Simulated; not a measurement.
System: CHO₂, charge 0, doublet.
wB97X-D3(BJ)/def2-SVP geometry:
```xyz
4

O      0.4116     0.6352     0.8730
C     -0.2428     0.0331    -0.0681
O     -0.1330    -0.7793    -0.9111
H     -0.7724     0.9542     0.7136
```
Charge 0, spin multiplicity 2.

Hartree-Fock and CCSD(T) correlation energies in hartree. Radicals and triplets start from unrestricted determinants; spin-orbit coupling is neglected. Cores are frozen in correlated methods. No relativity. The UHF reference of CHO2 (saddle point or complex, doublet) is spin-contaminated (<S^2> up to 0.04 over the pure value in the sets run).

```csv
basis,X,E(HF),"E(corr, CCSD(T))"
cc-pVTZ,3,-188.12606,-0.64943
cc-pVQZ,4,-188.14089,-0.69267
cc-pV5Z,5,-188.14452,withheld
```

Task: Fit E(corr) = E∞ + A/X³ to X = 3 and 4, predict X = 5, and compare with the run.

Result: A = (-0.64943 - (-0.69267))/(1/27 - 1/64) = 2.0194; E∞ = -0.69267 - A/64 = -0.72422; at X = 5, E∞ + A/125 = -0.70807. The run gave -0.70803, 0.04 mEh above the prediction. The same form on X = 4 and 5 gives E∞ = -0.72415, 0.08 mEh above the first estimate.
